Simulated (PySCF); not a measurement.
Intended: C₂H₅Si, doublet, at a GFN2-xTB geometry, B3LYP/6-31G, IEF-PCM(water) in PySCF.

The PySCF input:
```python
from pyscf import gto, scf, dft, solvent

mol = gto.Mole()
mol.atom = '''
    C     1.61973406    0.05669925   -0.23551920
    Si    0.02729281   -0.30935586    0.47626921
    C    -1.50267767    0.33085748   -0.47535454
    H     2.49646720   -0.47091200    0.11286999
    H     1.83954397    1.08876576   -0.48602813
    H    -1.25780068    1.26218446   -0.98191329
    H    -1.81272420   -0.38958278   -1.22854933
    H    -2.34992405    0.51518621    0.18109434
'''
mol.basis = '6-31g'
mol.spin = 1
mol.verbose = 4
mol.build()

mf = dft.UKS(mol)
mf.xc = 'b3lyp'
mf = mf.PCM()
mf.with_solvent.method = 'IEF-PCM'
mf.with_solvent.eps = 'water'
mf.kernel()
```

Output, abridged:

```
level_shift factor = 0
DIIS = <class 'pyscf.scf.diis.CDIIS'>
diis_start_cycle = 1
diis_space = 8
diis_damp = 0
SCF conv_tol = 1e-09
SCF conv_tol_grad = None
SCF max_cycles = 50
direct_scf = True
direct_scf_tol = 1e-13
number electrons alpha = 16  beta = 15
XC library pyscf.dft.libxc version 7.1.2
    S. Lehtola, C. Steigemann, M. J. T. Oliveira, and M. A. L. Marques,  SoftwareX 7, 1–5 (2018)
XC functionals = b3lyp
    P. J. Stephens, F. J. Devlin, C. F. Chabalowski, and M. J. Frisch,  J. Phys. Chem. 98, 11623 (1994)
radial grids:
    Treutler-Ahlrichs [JCP 102, 346 (1995); DOI:10.1063/1.469408] (M4) radial grids

becke partition: Becke, JCP 88, 2547 (1988); DOI:10.1063/1.454033
pruning grids: <function nwchem_prune>
grids dens level: 3
symmetrized grids: False
atomic radii adjust function: <function treutler_atomic_radii_adjust>
small_rho_cutoff = 0
******** <class 'pyscf.solvent.pcm.PCM'> (In testing) ********

WARN: PCM is an experimental feature. It is still in testing.
Features and APIs may be changed in the future.

lebedev_order = 29 (302 grids per sphere)
eps = water
frozen = False
Set gradient conv threshold to 3.16228e-05
tot grids = 96456
Traceback (most recent call last):
  File "input.py", line 24, in <module>
  File "<string>", line 2, in kernel
  File "site-packages/pyscf/scf/hf.py", line 2099, in scf
  File "site-packages/pyscf/scf/hf.py", line 132, in kernel
  File "site-packages/pyscf/solvent/_attach_solvent.py", line 88, in get_veff
  File "site-packages/pyscf/solvent/ddcosmo.py", line 764, in kernel
  File "site-packages/pyscf/solvent/pcm.py", line 470, in _get_vind
  File "site-packages/pyscf/solvent/pcm.py", line 433, in build
TypeError: unsupported operand type(s) for -: 'str' and 'float'
```

### Question
Diagnose this run.

### Answer
Eps was given the solvent's name. The program stops before any SCF cycle: `TypeError: unsupported operand type(s) for -: 'str' and 'float'`. Mend: 78.3553.
```diff
 mf.with_solvent.method = 'IEF-PCM'
-mf.with_solvent.eps = 'water'
+mf.with_solvent.eps = 78.3553
 mf.kernel()
```
The mended run converges to -368.58320 Eh.
